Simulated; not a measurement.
Gas-phase electronic energies from the program, PBE0-D4/def2-TZVP geometries. CBS: MP2 limit from def2 TZ/QZ plus the TZ coupled-cluster correction, frozen cores. This one scheme is used for every species, atoms too. Functionals use def2-TZVPP. HSE06 is defined as in plane-wave codes. Open shells (•) are unrestricted, without spin–orbit coupling. Spin–orbit coupling would lower the free atoms: a little for C, Si; clearly for Se. For Se outer-core shells are correlated without core-valence functions, so the limit isn't a true one: a few kJ/mol of doubt a bond, and 10 to 20 or more in all where bonds break to atoms. Scalar relativity is left out up to krypton.

Reaction (atomization): `C=C1[SiH2][Se]1` → 2 C• + 4 H• + Se• + Si•

(1) What is ΔE at CCSD(T)/CBS? (An estimate is asked.)

(2) What do these levels give: B97M-V, r2SCANh-D4, r2SCAN0-D4, HSE06-D4, ωB97X-V, B2PLYP, BHLYP, HF/def2-SVP, MP2/def2-SVP, CCSD(T)/def2-SVP, CCSD(T)/def2-TZVPP, MP2/def2-QZVPP? (Best estimate.)

Largest T1 diagnostic among the species: 0.013.

## Answers

(1) The program gave: +688.5 kcal/mol.

(2) The calculation gave: B97M-V 691.9, r2SCANh-D4 688.3, r2SCAN0-D4 681.1, HSE06-D4 693.0, ωB97X-V 688.7, B2PLYP 679.3, BHLYP 658.8, HF/def2-SVP 489.3, MP2/def2-SVP 651.9, CCSD(T)/def2-SVP 643.0, CCSD(T)/def2-TZVPP 668.1, MP2/def2-QZVPP 693.0 kcal/mol.

From BLYP to BHLYP (50 % exact exchange), in def2-TZVPP and without D4, ΔE moves by −18.0 kcal/mol: exact exchange takes away binding that semilocal exchange gives to molecules. In def2-TZVPP, CCSD(T) changes the Hartree–Fock value by +179.6 kcal/mol (the triples alone add +14.2 kcal/mol) and MP2 changes it by +192.5 kcal/mol; breaking electron pairs costs correlation energy, which Hartree–Fock lacks.

For atomizations the MP2-based limit and the directly extrapolated one differ by several kJ/mol either way, and by 10 to 25 for some Ge, Se and Sn compounds, so smaller differences from it don't rank the levels.

Wall-clock times of runs on species here (8 atoms): PBE0-D4/def2-TZVPP single point, 6 s; r2SCAN0-D4/def2-TZVPP single point, 9.5 s; wB97X-V/def2-TZVPP single point, 14 s; B97M-V/def2-TZVPP single point, 18 s; PBE0-D4/def2-TZVP relaxation, 46 s; PBE0-D4/def2-TZVP vibrational analysis, 3.5 min. They ran on 2 threads of Arm Neoverse V1. The hosts were shared, and the program was a development build.
